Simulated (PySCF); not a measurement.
C₂H₂Cl₂ (trans-dichloroethylene), charge +1, doublet, geometry from GFN2-xTB (a state made from the parent by changing its charge; the spin is typed, not shown lowest). Base run: DF-CAMB3LYP/def2-TZVPD (PySCF).

Input for PySCF:
```python
from pyscf import gto, scf, dft
import numpy

mol = gto.Mole()
mol.atom = '''
    Cl    2.075346    0.354900    0.018240
    C     0.583097   -0.366983   -0.001026
    C    -0.583097    0.366983    0.001026
    Cl   -2.075346   -0.354900   -0.018240
    H     0.558084   -1.455093   -0.015529
    H    -0.558084    1.455093    0.015529
'''
mol.basis = 'def2-tzvpd'
mol.charge = 1
mol.spin = 1
mol.verbose = 4
mol.build()
print('smallest overlap eigenvalue', numpy.linalg.eigvalsh(mol.intor('int1e_ovlp'))[0])

mf = dft.UKS(mol)
mf.xc = 'camb3lyp'
mf = mf.density_fit(auxbasis='def2-universal-jkfit')
mf.kernel()
```

Variants of this job, named by their change (in the remove_linear_dep_ rows, `scf.addons.remove_linear_dep_` is called with both `threshold` and `lindep` set to the value shown):

| change | ΔE vs base (µEh) | basis functions | orbitals kept | SCF cycles | outcome |
|---|---|---|---|---|---|
| base | 0.0 | 184 | 184 | 11 | converged |
| remove_linear_dep_ threshold = 1e-8 | 0.0 | 184 | 184 | 11 | converged |
| remove_linear_dep_ threshold = 1e-4 | - | 184 | - | 50 | not converged |
| cart = on | -3608 | 208 | 208 | 11 | converged |
| remove_linear_dep_ threshold = 1e-5 | 0.0 | 184 | 184 | 11 | converged |
| remove_linear_dep_ threshold = 1e-2 | - | 184 | - | 50 | not converged |
| remove_linear_dep_ threshold = 1e-6 | 0.0 | 184 | 184 | 11 | converged |
| remove_linear_dep_ threshold = 1e-3 | - | 184 | - | 50 | not converged |

Open shells are given as the SCF converged; they aren't shown to be the lowest states, and a large step between rows can be another state.
